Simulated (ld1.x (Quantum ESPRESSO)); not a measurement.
# Logarithmic derivatives: Pt, PAW

Pt, PAW, made with ld1.x (Quantum ESPRESSO) 7.5 (PBE, fully relativistic). Core [Kr] 4d10, reference 4f14 5s2 5p6 5d9 6s1 6p0. Waves: 5s (bound): rcut 1.16, rcutus 1.48 bohr; 6s (bound): rcut 1.16, rcutus 1.48 bohr; 5p (bound): rcut 1.48, rcutus 1.80 bohr; 6p (bound, empty): rcut 1.48, rcutus 1.80 bohr; 5d (bound): rcut 0.98, rcutus 1.34 bohr; 5d channel at 0.55 Ry: rcut 0.98, rcutus 1.34 bohr; 4f (bound): rcut 0.70, rcutus 0.84 bohr; 4f channel at -2.25 Ry: rcut 0.70, rcutus 0.84 bohr. Local part: all-electron potential smoothed inside 1.52 bohr (lloc = -2). Core correction: Bessel-smoothed model core inside 0.60 bohr. Augmentation charge: BESSEL, radius 0.74 bohr.

Open shells are filled in proportion to 2j + 1 (rel_dist='average').

The phase is arctan(r·u′/u) with u = r·R(r), unwrapped; energies in Ry, scanned from -9 to 5 Ry. A pole is an energy at which the radial function vanishes at the test radius. The pseudo phase is shifted by a multiple of π to meet the all-electron one at the reference energy, and phase errors are pseudo minus all-electron; the curves can meet again beyond the range given. Levels narrower than the energy grid can be missing from the lists of poles.

| channel | radius (bohr) | reference energy (Ry) | poles, all-electron | poles, pseudo | unbroken range about the reference energy with phases within 0.05 rad | phase error 1 Ry above the reference energy (rad) |
| --- | --- | --- | --- | --- | --- | --- |
| s | 1.94 | -0.42 | -7.29 | -7.29 | the whole range | -0.002 |
| p1/2 | 1.94 | -0.09 | -4.59 | -4.59 | below 2.6 | -0.002 |
| p3/2 | 1.94 | -0.05 | -3.28 | -3.28 | below 2.5 | -0.001 |
| d3/2 | 1.94 | -0.51 | 1.00 | 1.00 | the whole range | +0.000 |
| d5/2 | 1.94 | -0.42 | 1.25 | 1.25 | the whole range | -0.000 |
| f5/2 | 1.94 | -5.28 | -5.25 | -5.25 | the whole range | +0.000 |

The ghost test of this file was not conclusive.

Phases in the f5/2 channel:

```
E (Ry)  all-electron  pseudo
 -9.00         1.411   1.411
 -8.76         1.409   1.409
 -8.52         1.407   1.407
 -8.28         1.405   1.405
 -8.04         1.403   1.403
 -7.80         1.401   1.401
 -7.56         1.398   1.399
 -7.32         1.396   1.396
 -7.08         1.393   1.393
 -6.84         1.391   1.391
 -6.60         1.388   1.388
 -6.36         1.384   1.384
 -6.12         1.381   1.381
 -5.88         1.376   1.376
 -5.64         1.368   1.368
 -5.40         1.343   1.343
 -5.16        -1.740  -1.740
 -4.92        -1.763  -1.763
 -4.68        -1.770  -1.770
 -4.44        -1.776  -1.776
 -4.20        -1.781  -1.781
 -3.96        -1.786  -1.786
 -3.72        -1.792  -1.792
 -3.48        -1.797  -1.797
 -3.24        -1.803  -1.803
 -3.00        -1.809  -1.809
 -2.76        -1.815  -1.815
 -2.52        -1.822  -1.822
 -2.28        -1.829  -1.829
 -2.04        -1.837  -1.837
 -1.80        -1.846  -1.846
 -1.56        -1.855  -1.855
 -1.32        -1.866  -1.866
 -1.08        -1.878  -1.878
 -0.84        -1.891  -1.891
 -0.60        -1.905  -1.905
 -0.36        -1.921  -1.921
 -0.12        -1.940  -1.940
  0.12        -1.962  -1.962
  0.36        -1.987  -1.987
  0.60        -2.017  -2.017
  0.84        -2.052  -2.053
  1.08        -2.096  -2.096
  1.32        -2.151  -2.151
  1.56        -2.220  -2.220
  1.80        -2.312  -2.312
  2.04        -2.434  -2.434
  2.28        -2.602  -2.602
  2.52        -2.830  -2.829
  2.76        -3.121  -3.118
  3.00        -3.441  -3.436
  3.24        -3.734  -3.728
  3.48        -3.965  -3.959
  3.72        -4.136  -4.130
  3.96        -4.261  -4.256
  4.20        -4.354  -4.349
  4.44        -4.426  -4.421
  4.68        -4.483  -4.478
  4.92        -4.528  -4.523
```

Run time: the run behind this needed 5.4 s on one thread (processor not recorded).
